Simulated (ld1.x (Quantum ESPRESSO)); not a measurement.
The numbers below are computed, except where a source is named.
# Pseudopotentials across the periodic table

Generated with ld1.x 7.5 (TM, RRKJ, ultrasoft, PAW), atompaw 4.2 or ONCVPSP 4.0.1. The cutoff is in Ry: for ld1.x and atompaw files where the sum of valence levels is converged to 10 mRy in a Bessel basis, for ONCV files where the hardest occupied wave has 1 mHa per electron of residual kinetic energy. The error is the largest all-electron minus pseudo excitation energy over each file’s own test configurations (ionisations up to +4, promotions, holes and added fractions of an electron), all of which were solved. The labels leave out finer settings (local radius, basis sizes, second energies), which also bear on the numbers. Spin-polarised tests are not counted. The rows are a selection from randomly drawn settings: files with unsolved tests, undetermined cutoffs or missed reference levels are left out.

A true bound ghost makes a file unfit for plane-wave use even where its test errors are small: the radial tests pick states by their node count and pass the ghost by.

| element | potential | cutoff (Ry) | largest error (meV) | bound ghosts |
| --- | --- | --- | --- | --- |
| P | ultrasoft, LDA (PZ), scalar-relativistic, rc 1.55/1.25/1.50 (spd), local smoothed, core correction no, reference 3s2 3p2 | 12 | +331 | p |
| Ar | TM, PBE, scalar-relativistic, rc 1.15/0.90/1.25 (spd), local smoothed, core correction no, reference 3s2 3p3 | 160 | +121 | none |
| Ar | PAW, revPBE, non-relativistic, rc 1.40/1.10 (sp), local smoothed, core correction yes, reference 3s2 3p5 | 21 | -43 | none |
| Ni | TM, LDA (PZ), scalar-relativistic, rc 2.30/2.55/1.65 (spd), local smoothed, core correction yes, reference 3d8 4s1.75 4p0.25 | 110 | -993 | none |
| Ga | ultrasoft, LDA (PZ), non-relativistic, rc 1.90/1.95 (sp), local smoothed, core correction no, reference 4s2 4p0.5 | 8 | +119 | none |
| Eu | TM, PBE, scalar-relativistic, rc 3.45/3.50/2.45 (spd), local s, core correction no, reference 5d1 6s2 6p0 | 15 | +180 | none |
| Po | TM, PBE, fully relativistic, rc 1.75/2.40/1.90 (spd), local d, core correction no, reference 6s2 6p4 | 30 | -46 | s, p1/2, p3/2 |
| Po | PAW, PBE, scalar-relativistic, rc 1.75/2.25/1.00 (spd), local smoothed, core correction yes, reference 5d10 6s2 6p4 | 110 | -77 | none |

(1) Fill in the row for Zn: TM, BLYP, scalar-relativistic, rc 1.90/3.25/3.25 (spd), local smoothed, core correction no, reference 4s2 4p0.

## Answers

(1) cutoff 12 Ry, largest error +203 meV, bound ghosts: none.

Time and hardware: 9 timed runs behind this needed 1.1 to 4.3 s of wall time each (median 2.3 s), on one thread (processor not recorded).
